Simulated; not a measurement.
One change: `O[CH]([SiH3])[SnH3]` becomes `C[CH](O)[SnH3]`.

PBE0-D4/def2-TZVP geometries, multiplicity 1. Each molecule was computed in one conformer, which needn't be the lowest.

Elements past krypton have def2 core potentials.

```csv
property,`O[CH]([SiH3])[SnH3]`
HOMO–LUMO gap (B3LYP/def2-TZVPP) / eV,6.61
size of the dipole moment (B3LYP/def2-TZVPP) / D,1.48
LUMO energy (PBE/def2-TZVPP) / eV,-0.93
HOMO energy (PBE0/def2-TZVPP) / eV,-7.20
LUMO energy (PBE0/def2-TZVPP) / eV,-0.15
size of the dipole moment (PBE/def2-TZVPP) / D,1.45
```

Problem. Give the same properties after the change, and the shifts. (An estimate is asked.)

Solution. The calculation gave: 
| property | `C[CH](O)[SnH3]` | shift |
| --- | --- | --- |
| HOMO–LUMO gap (B3LYP/def2-TZVPP) / eV | 7.44 | 0.83 |
| size of the dipole moment (B3LYP/def2-TZVPP) / D | 2.04 | 0.56 |
| LUMO energy (PBE/def2-TZVPP) / eV | -0.40 | 0.53 |
| HOMO energy (PBE0/def2-TZVPP) / eV | -7.53 | -0.33 |
| LUMO energy (PBE0/def2-TZVPP) / eV | 0.35 | 0.50 |
| size of the dipole moment (PBE/def2-TZVPP) / D | 2.02 | 0.57 |

With PBE0 the HOMO falls by 0.33 eV and the LUMO rises by 0.50 eV, so the gap widens by about 0.83 eV. PBE moves the HOMO by -0.31 eV and ωB97M-V by -0.33 eV. Dipoles are sizes alone; their direction can turn.

B3LYP here is the variant with VWN-RPA as its local correlation; programs differ in this.

Positive LUMOs are unbound, so they and the gaps depend on the basis.

Wall times of runs on species here (12 atoms): PBE0-D4/def2-TZVPP single point (2 runs), 2.4 to 4.2 s each; wB97M-V/def2-TZVPP single point (2 runs), 10 to 14 s each; PBE0-D4/def2-TZVP relaxation (2 runs), 18 to 51 s each. They ran on 4 threads of Arm Neoverse V1 or Arm Neoverse V2. The hosts were shared with other jobs. The program was a development build.
